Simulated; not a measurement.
Isoelectronic series with 44 electrons, each ion in its NIST ground configuration. Method: Dirac Kohn-Sham, PBEsol, spin-unpolarised, spherical densities, finite nucleus; open shells fill j = l - 1/2 first; Fermi nuclear charge, rms radius of each element as measured or else 0.836 A^(1/3) + 0.57 fm; computed with a radial shooting solver on a logarithmic mesh with Libxc functionals. Total energies (hartree) and mean radii <r> (bohr) (* marks an orbital that is empty in some or all of the ions):

[
 {"ion": "Ru", "configuration": "[Kr] 4d7 5s1", "E (hartree)": "-4529.15934", "5s1/2*": "3.361", "4d5/2": "1.718", "4d3/2": "1.689"},
 {"ion": "Te8+", "configuration": "[Kr] 4d8", "E (hartree)": "-6775.63006", "5s1/2*": "1.621", "4d5/2": "0.9042", "4d3/2": "0.8955"},
 {"ion": "Nd16+", "configuration": "[Kr] 4d8", "E (hartree)": "-9539.2930", "5s1/2*": "1.137", "4d5/2": "0.6498", "4d3/2": "0.6426"},
 {"ion": "Er24+", "configuration": "[Kr] 4d8", "E (hartree)": "-12847.2754", "5s1/2*": "0.8835", "4d5/2": "0.5130", "4d3/2": "0.5061"},
 {"ion": "Os32+", "configuration": "[Kr] 4d8", "E (hartree)": "-16737.8942", "5s1/2*": "0.7221", "4d5/2": "0.4253", "4d3/2": "0.4183"},
 {"ion": "Po40+", "configuration": "[Kr] 4d8", "E (hartree)": "-21262.9393", "5s1/2*": "0.6082", "4d5/2": "0.3636", "4d3/2": "0.3565"},
 {"ion": "U48+", "configuration": "[Kr] 4d8", "E (hartree)": "-26492.7633", "5s1/2*": "0.5226", "4d5/2": "0.3177", "4d3/2": "0.3102"},
 {"ion": "Fm56+", "configuration": "[Kr] 4d8", "E (hartree)": "-32528.8168", "5s1/2*": "0.4551", "4d5/2": "0.2820", "4d3/2": "0.2741"},
 {"ion": "Hs64+", "configuration": "[Kr] 4d8", "E (hartree)": "-39515.6792", "5s1/2*": "0.3998", "4d5/2": "0.2535", "4d3/2": "0.2451"}
]

Timing: 9 timed runs behind this took 0.1 to 0.12 s of wall time each (median 0.11 s), on one thread (processor not recorded).
